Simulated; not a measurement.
A structure relaxed at PBE0-D4/def2-TZVP, charge 0, multiplicity 1:

```tsv
atom	x (Å)	y (Å)	z (Å)
C1	-0.162	-0.480	1.520
C2	-0.066	-0.340	0.209
Si3	0.183	0.704	-1.254
Te4	-0.195	-1.712	-1.452
H5	-0.342	-1.434	2.004
H6	-0.058	0.387	2.168
H7	-0.895	1.633	-1.665
H8	1.535	1.241	-1.530
```

Problem. Give its formula and SMILES.

Solution. C2H4SiTe, `C=C1[SiH2][Te]1`.

Problem. Point group (tolerance 0.08 Å, 0.16 Å for H)?

Solution. Cs.

Problem. Summarise the bond lengths by kind.

Solution. 1 × C–C 1.321 Å; 2 × C–H 1.085 to 1.087 Å; 1 × C–Si 1.814 Å; 1 × C–Te 2.158 Å; 1 × Si–Te 2.454 Å; 2 × H–Si 1.481 Å.

All numbers were calculated with an electronic-structure code.

Wall-clock time of a run on this molecule: PBE0-D4/def2-TZVP vibrational analysis, 2 min. It ran on 2 threads of AMD EPYC 9B14. Shared host; development build.
